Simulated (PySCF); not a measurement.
**Does the structure fit the spectrum?**

A compound C$_{5}$H$_{12}$OSi$_{3}$ gives the data below (simulated from a calculation) and was assigned the structure `[SiH3]C([SiH3])([SiH3])c1ccco1`.

¹³C{¹H} NMR (computed): δ 200.3 (C), 173.2 (C), 143.3 (CH), 28.3 (CH3), 11.1 (C).

¹H NMR (400 MHz, computed): δ 6.71 (t, 1H), 4.78 (m, 2H), 4.16 (s, 6H), 2.48 (s, 3H).

[PySCF 2.14.0 with density-fitted response routines: GFN2-xTB structure; NMR shieldings at PBE0/pcSseg-1/GIAO; equivalent nuclei averaged; single conformer; no relativistic terms; in vacuum]

Shifts are taken against calculated references (same method and geometry level): ¹H (σ = 31.72 ppm) and ¹³C (σ = 186.93 ppm) vs TMS.

Question: Compare with the shifts computed for the proposed structure, pairing carbons in order of shift.

Answer: Structure with atom numbers: `[SiH3:1][C:2]([SiH3:3])([SiH3:4])[c:5]1[cH:6][cH:7][cH:8][o:9]1`; H(Xn) means a hydrogen on atom n.

| atom | computed for proposal | given list | difference |
| --- | --- | --- | --- |
| C5 | 160.5 | 200.3 | -39.8 |
| C8 | 144.8 | 173.2 | -28.4 |
| C7 | 119.6 | 143.3 | -23.7 |
| C6 | 112.4 | 28.3 | +84.1 |
| C2 | -2.8 | 11.1 | -13.9 |

The rms difference is 45.2 ppm and the largest +84.1 ppm at C6 (aromatic CH). The carbon types in order of shift don't match either: C, CH, CH, CH, C for the proposal against C, C, CH, CH3, C in the data. The proposal doesn't fit.

Question: Which isomer fits?

Answer: SMILES CC(=O)C1=C[SiH2]C1([SiH3])[SiH3].

1. Carbon types of the structure: 3 × C, 1 × CH, 1 × CH3, leaving 8 H on heteroatoms.
2. δC 200.3: ketone carbonyl carbon; low-lying n→π* states of the double bond to the heteroatom give a large paramagnetic term (-260 ppm).
3. δC 173.2: α carbon of a C=C–C=O unit.
4. δC 143.3: β carbon of a C=C–C=O unit; conjugation with the carbonyl draws π density from the β position.
5. δH 2.48: hydrogen on a methyl carbon α to a carbonyl; α to C=O.

The shifts were computed for this structure.

Shifts are as computed. Against solution values, carbons near 30 ppm lie about +3 ppm off and those near 130 ppm about +5 ppm. Of 1211 compounds with measured shifts, 218 miss one by over three times the rms of a fit or turn the order of signals round; such compounds aren't used in these exercises. No couplings were computed; multiplicities are counted from neighbouring protons, with m where these are inequivalent, close in shift, in a saturated or five-membered ring or joined by F or P, and br s for small geminal =CH2 splittings.

Cost: of two timed runs behind this (PBE0/pcSseg-1 NMR shielding; inputs of 21 atoms), the shorter took 63 s of wall time and the longer 1.9 min, on one thread of Arm Neoverse N1 or Arm Neoverse V2. The hosts were shared with other jobs, which can slow a run.
